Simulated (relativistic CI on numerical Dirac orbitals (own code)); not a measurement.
## Calculated levels, Md XLVI

Computed by Dirac-Coulomb-Breit CI, separate exchange-only KLI orbitals for each configuration, model QED (radiative potential, 1s self-energy scaled to tabulated hydrogen-like ionisation energies), unscaled Slater integrals (own radial code, finite nucleus).

Configuration list (outside the closed core [Ar] 3d10): 4s2.4p6.4d10.4f10, 4s2.4p6.4d9.4f11, 4s2.4p6.4d10.4f9.5s, 4s2.4p6.4d8.4f12, 4s2.4p6.4d10.4f8.5s2, 4s2.4p5.4d10.4f11, 4s2.4p4.4d10.4f12, 4s.4p6.4d10.4f11, 4s2.4p5.4d9.4f12, 4p6.4d10.4f12, 4s.4p6.4d9.4f12. Levels of other configurations are missing.

```csv
No.,Configuration,Term,J,E (cm⁻¹),%,Landé g,jj configuration (%)
41,4s2.4p6.4d10.4f10,3K,8,390450,38,1.024,4f5/2^4 4f7/2^6 (96)
42,4s2.4p6.4d10.4f10,3G,3,399766,35,1.015,4f5/2^4 4f7/2^6 (94)
43,4s2.4p6.4d10.4f10,3G,4,401312,36,1.092,4f5/2^5 4f7/2^5 (62)
44,4s2.4p6.4d10.4f10,3P,0,403086,91,,4f5/2^4 4f7/2^6 (63)
45,4s2.4p6.4d10.4f10,3P,1,404026,50,1.025,4f5/2^4 4f7/2^6 (84)
46,4s2.4p6.4d10.4f10,5S,2,409336,32,1.266,4f5/2^4 4f7/2^6 (91)
47,4s2.4p6.4d10.4f10,3I,6,409861,43,0.994,4f5/2^5 4f7/2^5 (75)
48,4s2.4p6.4d10.4f10,3M,9,416817,80,1.024,4f5/2^4 4f7/2^6 (100)
49,4s2.4p6.4d10.4f10,5G,4,417549,54,1.128,4f5/2^4 4f7/2^6 (89)
50,4s2.4p6.4d10.4f10,3F,3,421312,47,1.017,4f5/2^5 4f7/2^5 (93)
51,4s2.4p6.4d10.4f10,3F,4,421422,43,1.196,4f5/2^4 4f7/2^6 (82)
52,4s2.4p6.4d10.4f10,3H,6,428039,49,1.029,4f5/2^4 4f7/2^6 (81)
53,4s2.4p6.4d10.4f10,3D,2,430911,30,0.861,4f5/2^4 4f7/2^6 (67)
54,4s2.4p6.4d10.4f10,1L,8,434767,41,1.032,4f5/2^4 4f7/2^6 (92)
55,4s2.4p6.4d10.4f10,3H,5,436101,40,0.993,4f5/2^4 4f7/2^6 (66)
56,4s2.4p6.4d10.4f10,5D,3,437626,39,1.228,4f5/2^4 4f7/2^6 (96)
57,4s2.4p6.4d10.4f10,3F,2,441294,33,1.041,4f5/2^5 4f7/2^5 (48)
58,4s2.4p6.4d10.4f10,3K,7,441986,40,0.983,4f5/2^4 4f7/2^6 (91)
59,4s2.4p6.4d10.4f10,3P,1,452212,50,0.997,4f5/2^5 4f7/2^5 (85)
60,4s2.4p6.4d10.4f10,3I,6,456572,37,1.039,4f5/2^4 4f7/2^6 (90)
61,4s2.4p6.4d10.4f10,1H,5,456625,31,1.033,4f5/2^5 4f7/2^5 (58)
62,4s2.4p6.4d10.4f10,3F,4,468657,39,1.046,4f5/2^4 4f7/2^6 (95)
63,4s2.4p6.4d10.4f10,3P,0,471087,74,,4f5/2^4 4f7/2^6 (50)
64,4s2.4p6.4d10.4f10,3H,5,471355,55,1.057,4f5/2^4 4f7/2^6 (86)
65,4s2.4p6.4d10.4f10,1N,10,474227,84,1.009,4f5/2^4 4f7/2^6 (98)
66,4s2.4p6.4d10.4f10,5D,2,477242,44,1.347,4f5/2^4 4f7/2^6 (93)
67,4s2.4p6.4d10.4f10,3F,3,483943,53,0.994,4f5/2^4 4f7/2^6 (91)
68,4s2.4p6.4d10.4f10,3K,6,492448,51,1.006,4f5/2^4 4f7/2^6 (97)
69,4s2.4p6.4d10.4f10,1L,8,495528,50,1.020,4f5/2^4 4f7/2^6 (94)
70,4s2.4p6.4d10.4f10,3H,4,498206,42,0.930,4f5/2^4 4f7/2^6 (97)
```

Energies count from the lowest computed level. Filled j subshells are mostly left out of the jj labels.

The mean weight of the leading LS term, summed over parents, in these 30 levels is 48 %, and that of the leading jj configuration (from the same eigenvectors) 83 %, so jj coupling describes them better and the LS labels are nominal.

At this charge energies of transitions that change n are usually good to better than 1 %, and those within a shell (Δn = 0) to a few per cent.

LS names give the leading component of a level, which can be under half, so a name can repeat, a term be missing and a line seem to break the LS rules.

Run time: the run behind this took 1.8 s on one thread (processor not recorded).
